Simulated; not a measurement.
The same group exchange along the group O, S, Se, Te.

Program: an electronic-structure code. Geometries: PBE0-D4/def2-TZVP. ΔE: electronic, gas phase. CCSD(T)/CBS is the MP2 limit (def2-TZVPP, def2-QZVPP) plus CCSD(T) − MP2 in def2-TZVPP, frozen cores. This one scheme is used for every species. Functionals use def2-TZVPP. def2 core potentials past Kr. For Se, Te outer-core shells are correlated without core-valence functions, which leaves a few kJ/mol of doubt a bond. Scalar relativity is left out up to krypton. Each species was taken in one conformer, which may not be the lowest.

```tsv
reaction	HF/CBS(def2) (kJ/mol)	ωB97X-V (kJ/mol)
`N[SiH2]CO` + SiH₄ → `OC[SiH2][SiH3]` + NH₃	69	54
`N[SiH2]CS` + SiH₄ → `[SiH3][SiH2]CS` + NH₃	68	52
`N[SiH2]C[SeH]` + SiH₄ → `[SiH3][SiH2]C[SeH]` + NH₃	73	51
`N[SiH2]C[TeH]` + SiH₄ → `[SiH3][SiH2]C[TeH]` + NH₃	74	49
```

Question: Give the CCSD(T)/CBS values in the same order. (Estimate.)

Answer: Computed: 52, 50, 50, 48 kJ/mol.

Largest T1 diagnostic: 0.012, for `OC[SiH2][SiH3]`.

Wall times of runs on species here: CCSD(T)/def2-TZVPP single point (10 runs), 1 s to 7.9 min each. They ran on 2 to 4 threads of various AMD EPYC, Arm Neoverse and Intel Xeon processors (where recorded). Some shared hosts; development build.
